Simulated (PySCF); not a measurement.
Job file and geometry (Å, from GFN2-xTB) of an NMR shielding run on SMILES ClC[C@H]1BCCCC1, C$_{6}$H$_{12}$BCl, PySCF, GIAO PBE0/pcSseg-1 NMR shielding, non-relativistic, gas phase; density fitting, a coarse starting grid and PySCF grid level 2 are the driver's defaults:

```
$ OMP_NUM_THREADS=1 python probes_run.py task.json out

{"job": {"kind": "nmr", "xc": "PBE0", "basis": "pcSseg-1"}, "charge": 0, "multiplicity": 1}
Cl     3.554888    -0.410506     0.771218
C      2.377111    -0.226341    -0.570440
C      1.028113     0.279378    -0.079336
B      0.052691     0.737936    -1.237688
C     -1.488216     0.763833    -0.939907
C     -1.956413    -0.235702     0.125044
C     -1.008235    -0.265255     1.319474
C      0.388839    -0.713558     0.903299
H      2.286978    -1.210888    -1.029437
H      2.833223     0.467953    -1.275026
H      1.218526     1.208016     0.481142
H      0.478495     1.136570    -2.253825
H     -2.099209     0.650488    -1.838293
H     -1.701489     1.777114    -0.576533
H     -2.964573     0.018564     0.460719
H     -2.000261    -1.233341    -0.317907
H     -1.397133    -0.951320     2.075304
H     -0.954032     0.729602     1.767299
H      0.323443    -1.694072     0.425259
H      1.022107    -0.817793     1.786598
```

Question: What does the program print?

Answer: 
```
coarse grid: 16672 points
cycle   1  E = -720.2857443375  dE =  7.962e-01  |g| = 4.362e-01  |ddm| = 3.877e+00
cycle   2  E = -720.2759518135  dE =  9.793e-03  |g| = 4.984e-01  |ddm| = 8.961e-01
cycle   3  E = -720.3388445276  dE = -6.289e-02  |g| = 5.342e-02  |ddm| = 4.999e-01
cycle   4  E = -720.3394746678  dE = -6.301e-04  |g| = 1.689e-02  |ddm| = 7.402e-02
cycle   5  E = -720.3395323035  dE = -5.764e-05  |g| = 4.825e-03  |ddm| = 1.908e-02
cycle   6  E = -720.3395372876  dE = -4.984e-06  |g| = 1.787e-03  |ddm| = 5.962e-03
final grid: 154672 points
cycle   7  E = -720.3854960264  dE = -5.590e-05  |g| = 1.047e-02  |ddm| = 3.928e-02
cycle   8  E = -720.3854790230  dE =  1.700e-05  |g| = 1.321e-02  |ddm| = 2.184e-02
cycle   9  E = -720.3855241479  dE = -4.512e-05  |g| = 9.757e-04  |ddm| = 1.286e-02
cycle  10  E = -720.3855243270  dE = -1.791e-07  |g| = 2.544e-04  |ddm| = 1.328e-03
cycle  11  E = -720.3855243418  dE = -1.486e-08  |g| = 7.624e-05  |ddm| = 3.004e-04
cycle  12  E = -720.3855243432  dE = -1.363e-09  |g| = 1.760e-05  |ddm| = 8.102e-05
cycle  13  E = -720.3855243433  dE = -7.617e-11  |g| = 3.213e-06  |ddm| = 2.034e-05
converged SCF energy = -720.3855243433

GIAO shielding tensors (ppm)
atom      isotropic    diamagn.    paramagn.     s11        s22        s33       span
  0 Cl     860.681    1145.308    -284.626    663.706    839.027   1079.312    415.605
  1 C      129.537     243.325    -113.788     92.802    137.098    158.710     65.908
  2 C      138.500     251.243    -112.743    110.339    141.212    163.948     53.609
  3 B       11.786     188.171    -176.384    -63.774    -20.618    119.751    183.525
  4 C      157.217     250.933     -93.715    134.705    153.648    183.299     48.594
  5 C      158.673     246.830     -88.157    148.130    154.549    173.340     25.210
  6 C      156.312     246.994     -90.682    152.993    157.093    158.849      5.856
  7 C      154.192     247.488     -93.297    135.210    157.505    169.860     34.650
  8 H       28.204      28.555      -0.351     22.801     28.138     33.673     10.872
  9 H       27.379      28.121      -0.742     20.807     27.209     34.122     13.316
 10 H       30.661      31.569      -0.908     25.551     32.000     34.432      8.881
 11 H       23.874      30.078      -6.204     17.882     26.273     27.467      9.585
 12 H       29.565      29.407       0.158     24.752     28.030     35.913     11.161
 13 H       30.814      29.906       0.908     26.485     28.943     37.015     10.530
 14 H       29.700      29.440       0.260     24.401     28.115     36.583     12.182
 15 H       30.395      30.793      -0.399     26.477     28.867     35.840      9.364
 16 H       29.676      29.929      -0.253     24.387     28.342     36.298     11.911
 17 H       30.331      31.492      -1.161     26.136     29.403     35.454      9.318
 18 H       30.773      31.961      -1.188     26.072     31.019     35.226      9.154
 19 H       28.936      30.613      -1.678     22.406     29.875     34.526     12.119
```

Size and cost of the density-fitted run: 203 basis functions, 88 s wall time on 1 thread of an Arm Neoverse N1, shared host; peak memory 0.9 GiB.
